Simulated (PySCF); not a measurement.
Al2(mu-Br)2(H)4 (Al2Br2H4), SMILES [AlH2][Br].[AlH2][Br] (of the two monomers; the molecule is their bridged dimer), neutral, multiplicity 1.

Geometry: PBE0-D3(BJ)/def2-SVP. The isomer is the one that the SMILES or the coordinates give; other isomers of the formula were not compared.

All values below come from PBE0-D3(BJ)/def2-SVP run with PySCF.

Frequencies are harmonic and unscaled.

Computed harmonic wavenumbers and intensities:
```json
[
 {"mode": "1", "ν (cm⁻¹)": "19", "IR (km/mol)": "0.1", "Raman (Å⁴/amu)": "0.0", "depolarisation": "–", "moving atoms (share of kinetic energy)": "Al 59 %, Br 25 %, H 17 %"},
 {"mode": "2", "ν (cm⁻¹)": "131", "IR (km/mol)": "0.0", "Raman (Å⁴/amu)": "2.7", "depolarisation": "0.68", "moving atoms (share of kinetic energy)": "Br 79 %, Al 19 %"},
 {"mode": "3", "ν (cm⁻¹)": "219", "IR (km/mol)": "0.0", "Raman (Å⁴/amu)": "0.1", "depolarisation": "0.75", "moving atoms (share of kinetic energy)": "Al 75 %, Br 24 %"},
 {"mode": "4", "ν (cm⁻¹)": "285", "IR (km/mol)": "100.1", "Raman (Å⁴/amu)": "0.0", "depolarisation": "–", "moving atoms (share of kinetic energy)": "Al 70 %, Br 27 %"},
 {"mode": "5", "ν (cm⁻¹)": "297", "IR (km/mol)": "30.7", "Raman (Å⁴/amu)": "0.0", "depolarisation": "–", "moving atoms (share of kinetic energy)": "Al 65 %, Br 27 %, H 8 %"},
 {"mode": "6", "ν (cm⁻¹)": "298", "IR (km/mol)": "0.0", "Raman (Å⁴/amu)": "13.5", "depolarisation": "0.11", "moving atoms (share of kinetic energy)": "Al 74 %, Br 21 %"},
 {"mode": "7", "ν (cm⁻¹)": "428", "IR (km/mol)": "0.0", "Raman (Å⁴/amu)": "22.1", "depolarisation": "0.75", "moving atoms (share of kinetic energy)": "H 98 %"},
 {"mode": "8", "ν (cm⁻¹)": "442", "IR (km/mol)": "0.0", "Raman (Å⁴/amu)": "0.0", "depolarisation": "–", "moving atoms (share of kinetic energy)": "H 100 %"},
 {"mode": "9", "ν (cm⁻¹)": "443", "IR (km/mol)": "0.0", "Raman (Å⁴/amu)": "11.2", "depolarisation": "0.75", "moving atoms (share of kinetic energy)": "H 89 %, Al 11 %"},
 {"mode": "10", "ν (cm⁻¹)": "458", "IR (km/mol)": "72.4", "Raman (Å⁴/amu)": "0.0", "depolarisation": "–", "moving atoms (share of kinetic energy)": "H 87 %, Al 11 %"},
 {"mode": "11", "ν (cm⁻¹)": "599", "IR (km/mol)": "0.0", "Raman (Å⁴/amu)": "47.0", "depolarisation": "0.75", "moving atoms (share of kinetic energy)": "H 96 %"},
 {"mode": "12", "ν (cm⁻¹)": "698", "IR (km/mol)": "566.4", "Raman (Å⁴/amu)": "0.0", "depolarisation": "–", "moving atoms (share of kinetic energy)": "H 90 %, Al 10 %"},
 {"mode": "13", "ν (cm⁻¹)": "724", "IR (km/mol)": "666.7", "Raman (Å⁴/amu)": "0.0", "depolarisation": "–", "moving atoms (share of kinetic energy)": "H 96 %"},
 {"mode": "14", "ν (cm⁻¹)": "743", "IR (km/mol)": "0.0", "Raman (Å⁴/amu)": "34.3", "depolarisation": "0.55", "moving atoms (share of kinetic energy)": "H 95 %"},
 {"mode": "15", "ν (cm⁻¹)": "1968", "IR (km/mol)": "196.3", "Raman (Å⁴/amu)": "0.0", "depolarisation": "–", "moving atoms (share of kinetic energy)": "H 99 %"},
 {"mode": "16", "ν (cm⁻¹)": "1972", "IR (km/mol)": "0.0", "Raman (Å⁴/amu)": "540.3", "depolarisation": "0.06", "moving atoms (share of kinetic energy)": "H 99 %"},
 {"mode": "17", "ν (cm⁻¹)": "1990", "IR (km/mol)": "0.0", "Raman (Å⁴/amu)": "134.0", "depolarisation": "0.75", "moving atoms (share of kinetic energy)": "H 94 %"},
 {"mode": "18", "ν (cm⁻¹)": "1992", "IR (km/mol)": "374.9", "Raman (Å⁴/amu)": "0.0", "depolarisation": "–", "moving atoms (share of kinetic energy)": "H 94 %"}
]
```
